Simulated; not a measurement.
The numbers below are computed, except where a source is named.
Cf+, 97 electrons, occupied as [Rn] 5f10 7s1.

Level of theory: scalar-relativistic Kohn-Sham, LDA (Slater exchange, Perdew-Wang correlation), spin-unpolarised, spherical densities, point nucleus; hard spherical wall at 1.5 bohr (a radial shooting solver on a logarithmic mesh with Libxc functionals).

Energy parts (eV):
| part | energy |
|---|---|
| total | -894020.37 |
| kinetic | 1095726.52 |
| electron-nucleus | -2320729.40 |
| Hartree | 345328.60 |
| exchange-correlation | -14346.08 |

Orbitals (lengths in bohr, moments of r in powers of bohr; <r^-3> diverges for s and p1/2):
orbital  occ.  eigenvalue (eV)  <r^-3>       <r^4>      <r>      <r^2>
1s          2        -135536.3       -   1.381e-07  0.01237  0.0002172
2s          2        -25819.95       -  0.00001832  0.05192   0.003219
2p          6        -20867.88   62470  0.00001797  0.04937   0.002994
3s          2        -6510.726       -   0.0006464   0.1343    0.02068
3p          6        -5158.567   15520   0.0008157   0.1402    0.02283
3d         10        -4105.318    1619   0.0006361   0.1280    0.01913
4s          2        -1592.408       -     0.01281   0.2896    0.09468
4p          6        -1154.417    4183     0.01862   0.3157     0.1131
4d         10        -755.0713   400.7     0.02330   0.3273     0.1232
4f         14        -344.0515   91.03     0.02541   0.3203     0.1198
5s          2        -257.5297       -      0.2319   0.6042     0.4079
5p          6        -124.9478   976.6      0.3790   0.6868     0.5258
5d         10           5.4403   80.19      0.5762   0.7707     0.6580
6s          2         108.7794       -       1.200   0.9454     0.9826
5f         10         137.6882   15.34      0.8110   0.8517     0.7959
6p          6         187.0511   736.5       1.270   0.9423     0.9937
6d          0         284.8618   94.73       1.251   0.9132     0.9581
6f          0         399.6212   27.46       1.143   0.8612     0.8799
7s          1         518.0802       -       1.281   0.9041     0.9497
7p          0         622.2882    1137       1.254   0.8903     0.9300

The highest occupied level is 7s at 518.08 eV. The configuration is held as typed, so some empty levels lie below it. The pressure on the wall is 240000 GPa.

The run behind this took 0.23 s (wall time) on one thread of Arm Neoverse N1. The host was shared with other jobs.
